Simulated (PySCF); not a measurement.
Dy(III) with different ligands

Computed with PySCF 2.14.0, PBE0, def2-SVP on the ligands, density fitting, scalar-relativistic core potentials, no spin-orbit coupling, vacuum. The metal has lcecp-1-SVP with ECP55. Each complex is relaxed within the symmetry of a template of the same shape. Distances are means of the shortest metal–ligand contacts, charges and spins Mulliken's; removal energies are rigid, with the ligand's formal charge and no counterpoise, so too large; for an anion taken off a cation in vacuum most of it is the attraction of opposite charges, and multiply charged cations can part far more cheaply with an electron moved from ligand to metal. lcecp potentials hold a fixed number of 4f electrons in the core, out of states, spins and gaps. Ligands: NC cyanide bound by N.

```csv
complex,point group,M–first ligand (Å),charge on M (e),dipole (D),removal of one first-named ligand (eV),"strongest infrared band, degenerate modes summed (cm⁻¹)",unstable modes (below −25 cm⁻¹)
Dy(CN)3,D3h,2.345,1.42,0.00,8.95,371,"0 (lowest -10 cm⁻¹, within noise)"
```

**Question.** Order these by the energy to remove one first-named ligand, lowest first.
A. Dy(SH)3
B. Dy(NC)3
C. Dy(CH3)3
D. Dy(NH2)3
E. Dy(OH)3

**Answer.** B (9.04), A (9.17), C (9.49), D (10.68), E (11.26).

**Question.** What else do they give?

**Answer.** 
```json
{"complex": "Dy(NH2)3", "point group": "C3v, nearly planar", "M–first ligand (Å)": "2.175", "charge on M (e)": "0.91", "dipole (D)": "0.13", "removal of one first-named ligand (eV)": "10.68", "strongest infrared band, degenerate modes summed (cm⁻¹)": "–", "unstable modes (below −25 cm⁻¹)": "not given"}
{"complex": "Dy(SH)3", "point group": "C3, nearly C3h", "M–first ligand (Å)": "2.577", "charge on M (e)": "0.83", "dipole (D)": "0.27", "removal of one first-named ligand (eV)": "9.17", "strongest infrared band, degenerate modes summed (cm⁻¹)": "314", "unstable modes (below −25 cm⁻¹)": "0"}
{"complex": "Dy(NC)3", "point group": "D3h", "M–first ligand (Å)": "2.198", "charge on M (e)": "1.38", "dipole (D)": "0.00", "removal of one first-named ligand (eV)": "9.04", "strongest infrared band, degenerate modes summed (cm⁻¹)": "2132", "unstable modes (below −25 cm⁻¹)": "0"}
{"complex": "Dy(CH3)3", "point group": "C3", "M–first ligand (Å)": "2.363", "charge on M (e)": "1.08", "dipole (D)": "4.25", "removal of one first-named ligand (eV)": "9.49", "strongest infrared band, degenerate modes summed (cm⁻¹)": "–", "unstable modes (below −25 cm⁻¹)": "not given"}
{"complex": "Dy(OH)3", "point group": "D3h", "M–first ligand (Å)": "2.047", "charge on M (e)": "1.07", "dipole (D)": "0.01", "removal of one first-named ligand (eV)": "11.26", "strongest infrared band, degenerate modes summed (cm⁻¹)": "375", "unstable modes (below −25 cm⁻¹)": "0"}
```

Members with unstable modes aren't minima as they stand: saddle points kept by symmetry or, where the modes are soft, flat surfaces and noise. Moved off a saddle point of the template and relaxed again: Dy(NH2)3, Dy(SH)3, Dy(CH3)3. One start shape was tried for each, so a minimum needn't be the lowest isomer.

Run times: 22 timed runs behind this (inputs of 7 to 13 atoms) needed 0.9 s to 5 min of wall time each (median 26 s), on 2 threads of various Arm Neoverse and Intel Xeon processors. The hosts were shared with other jobs.
